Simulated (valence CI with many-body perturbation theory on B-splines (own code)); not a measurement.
## Es49+: E2, M1 decay

Calculated by valence CI with perturbative core correlation (CI+MBPT): four valence electrons over a frozen Dirac-Fock core [Kr] 4d10, radial functions for each j: 7 s, 7 p, 7 d, 7 f, 4 g, 2 h, with the one-electron correlation potential Σ1 (screened to all orders), the two-electron term Σ2, the three-electron term Σ3, Breit, model QED; selected single and double excitations, second order for the rest, scaled by the run's own slope (own B-spline code, finite nucleus).

No measured spectrum was set against this ion. As an estimate, large intervals hold to a few tenths of a per cent, small ones and those within an open d or f shell to about a per cent. The list stops below the first excitations out of the core.

Lines 1 to 50 of 120 in falling wavelength, among levels below 2236000 cm⁻¹, chosen from the decays that carry over 1 % of a level's rate. Wavelengths and rates use the calculated energies. Electric multipoles are in the length gauge, E1 and E2 with the static RPA response of the core. S is in atomic units (e²a₀⁴ for E2 and M2, e²a₀⁶ for E3), for M1 in squared Bohr magnetons. Weak lines are less certain than strong ones. Lines between different terms over intervals too small for the method are left out, as are lines whose strength nearly cancels. Where a level lies close to another of its J and parity, the split of strength between their lines is uncertain.

Levels are named by their leading jj configuration (3d3/2^4 stands for four electrons in 3d with j = 3/2), which in mixed levels can hold well under half, so a name can repeat and another be missing. Letters in brackets count levels of one name in rising energy.

```tsv
λ vac (nm)	Upper	Lower	Type	A (s⁻¹)	S (a.u.)
1741	(4f5/2^3 4f7/2) J=8	(4f5/2^3 4f7/2) J=7	M1	1.59e+00	5.29e+00
1130	(4f5/2^3 4f7/2) J=7	(4f5/2^3 4f7/2) J=6 [a]	M1	1.06e+01	8.53e+00
345.5	(4f5/2^3 4f7/2) J=3 [c]	(4f5/2^3 4f7/2) J=4 [c]	M1	3.32e+02	3.55e+00
246.0	(4f5/2^2 4f7/2^2) J=5 [b]	(4f5/2^2 4f7/2^2) J=4 [a]	M1	1.08e+03	6.57e+00
230.4	(4f5/2^3 4f7/2) J=6 [a]	(4f5/2^3 4f7/2) J=5 [a]	M1	1.83e+03	1.08e+01
220.2	(4f5/2^3 4f7/2) J=2 [c]	(4f5/2^3 4f7/2) J=1 [b]	M1	1.61e+03	3.19e+00
207.2	(4f5/2^2 4f7/2^2) J=8 [b]	(4f5/2^2 4f7/2^2) J=7 [a]	M1	9.34e+02	5.24e+00
200.4	(4f5/2^4) J=2	(4f5/2^4) J=4	E2	3.69e-02	5.32e-03
195.8	(4f5/2^3 4f7/2) J=5 [b]	(4f5/2^3 4f7/2) J=6 [a]	M1	3.34e+02	1.02e+00
168.1	(4f5/2^3 4f7/2) J=4 [b]	(4f5/2^3 4f7/2) J=3 [b]	M1	2.11e+03	3.34e+00
155.2	(4f5/2^3 4f7/2) J=5 [c]	(4f5/2^3 4f7/2) J=4 [b]	M1	2.19e+03	3.33e+00
154.7	(4f5/2^3 4f7/2) J=5 [b]	(4f5/2^3 4f7/2) J=4 [a]	M1	1.79e+03	2.70e+00
145.9	(4f5/2^3 4f7/2) J=3 [c]	(4f5/2^3 4f7/2) J=4 [b]	M1	1.95e+02	1.58e-01
145.2	(4f5/2^3 4f7/2) J=4 [c]	(4f5/2^3 4f7/2) J=5 [b]	M1	1.12e+03	1.14e+00
144.6	(4f5/2^3 4f7/2) J=4 [b]	(4f5/2^3 4f7/2) J=3 [a]	M1	4.02e+02	4.05e-01
130.7	(4f5/2^2 4f7/2^2) J=3 [b]	(4f5/2^3 4f7/2) J=3 [c]	M1	8.67e+02	5.02e-01
124.8	(4f5/2^2 4f7/2^2) J=5 [b]	(4f5/2^2 4f7/2^2) J=6 [a]	M1	8.80e+02	6.98e-01
121.0	(4f5/2^2 4f7/2^2) J=6 [b]	(4f5/2^2 4f7/2^2) J=6 [a]	M1	1.06e+03	9.02e-01
112.6	(4f5/2^2 4f7/2^2) J=6 [b]	(4f5/2^3 4f7/2) J=6 [b]	M1	7.87e+02	5.41e-01
107.2	(4f5/2^2 4f7/2^2) J=2 [b]	(4f5/2^3 4f7/2) J=1 [b]	M1	1.49e+03	3.39e-01
106.7	(4f5/2^3 4f7/2) J=5 [c]	(4f5/2^3 4f7/2) J=5 [b]	M1	7.54e+02	3.73e-01
106.4	(4f5/2^3 4f7/2) J=4 [b]	(4f5/2^3 4f7/2) J=4 [a]	M1	4.68e+02	1.88e-01
105.9	(4f5/2^3 4f7/2) J=5 [b]	(4f5/2^3 4f7/2) J=5 [a]	M1	1.40e+03	6.76e-01
100.9	(4f5/2^3 4f7/2) J=4 [c]	(4f5/2^3 4f7/2) J=3 [b]	M1	1.22e+04	4.18e+00
94.95	(4f5/2^4) J=0	(4f5/2^4) J=2	E2	7.03e+00	4.84e-03
94.82	(4f5/2^2 4f7/2^2) J=3 [b]	(4f5/2^3 4f7/2) J=4 [c]	M1	1.43e+03	3.16e-01
92.96	(4f5/2^2 4f7/2^2) J=0 [a]	(4f5/2^3 4f7/2) J=1 [b]	M1	4.58e+03	1.36e-01
86.09	(4f5/2^3 4f7/2) J=2 [c]	(4f5/2^3 4f7/2) J=2 [b]	M1	5.53e+03	6.54e-01
85.72	(4f5/2^3 4f7/2) J=6 [b]	(4f5/2^3 4f7/2) J=7	M1	1.26e+03	3.81e-01
85.39	(4f5/2^3 4f7/2) J=3 [c]	(4f5/2^3 4f7/2) J=2 [b]	M1	1.23e+03	1.98e-01
80.80	(4f5/2^3 4f7/2) J=4 [b]	(4f5/2^3 4f7/2) J=5 [a]	M1	5.46e+02	9.61e-02
80.40	(4f5/2^2 4f7/2^2) J=4 [b]	(4f5/2^3 4f7/2) J=4 [b]	M1	6.63e+03	1.15e+00
80.28	(4f5/2^2 4f7/2^2) J=5 [a]	(4f5/2^3 4f7/2) J=5 [b]	M1	1.98e+04	4.17e+00
79.68	(4f5/2^3 4f7/2) J=6 [b]	(4f5/2^3 4f7/2) J=6 [a]	M1	2.53e+03	6.17e-01
78.70	(4f5/2^3 4f7/2) J=2 [c]	(4f5/2^3 4f7/2) J=3 [b]	M1	5.80e+02	5.24e-02
78.11	(4f5/2^3 4f7/2) J=3 [c]	(4f5/2^3 4f7/2) J=3 [b]	M1	3.67e+03	4.54e-01
75.92	(4f5/2^2 4f7/2^2) J=6 [a]	(4f5/2^3 4f7/2) J=6 [a]	M1	1.65e+04	3.48e+00
74.97	(4f5/2^3 4f7/2) J=2 [c]	(4f5/2^3 4f7/2) J=2 [a]	M1	2.70e+03	2.11e-01
74.88	(4f5/2^3 4f7/2) J=4 [c]	(4f5/2^3 4f7/2) J=4 [a]	M1	3.93e+03	5.51e-01
74.44	(4f5/2^3 4f7/2) J=3 [c]	(4f5/2^3 4f7/2) J=2 [a]	M1	5.33e+03	5.71e-01
74.13	(4f5/2^3 4f7/2) J=1 [b]	(4f5/2^4) J=0	M1	6.46e+04	2.93e+00
74.04	(4f5/2^3 4f7/2) J=1 [a]	(4f5/2^4) J=2	M1	5.01e+04	2.26e+00
73.14	(4f5/2^3 4f7/2) J=2 [c]	(4f5/2^3 4f7/2) J=3 [a]	M1	1.95e+03	1.42e-01
72.63	(4f5/2^3 4f7/2) J=3 [c]	(4f5/2^3 4f7/2) J=3 [a]	M1	1.70e+02	1.69e-02
69.39	(4f5/2^2 4f7/2^2) J=7 [a]	(4f5/2^3 4f7/2) J=7	M1	4.16e+04	7.72e+00
69.35	(4f5/2^3 4f7/2) J=5 [a]	(4f5/2^4) J=4	M1	1.11e+05	1.50e+01
69.06	(4f5/2^3 4f7/2) J=5 [c]	(4f5/2^3 4f7/2) J=6 [a]	M1	1.01e+03	1.36e-01
68.94	(4f5/2^2 4f7/2^2) J=3 [b]	(4f5/2^3 4f7/2) J=4 [b]	M1	2.01e+04	1.71e+00
67.15	(4f5/2^3 4f7/2) J=3 [a]	(4f5/2^4) J=2	M1	5.38e+03	4.22e-01
66.68	(4f5/2^2 4f7/2^2) J=8 [a]	(4f5/2^3 4f7/2) J=8	M1	6.66e+04	1.24e+01
```

Run time: the run behind this took 2.5 min of wall time on one thread of Intel Xeon at 2.3 GHz. The host was shared with other jobs, which can slow a run.
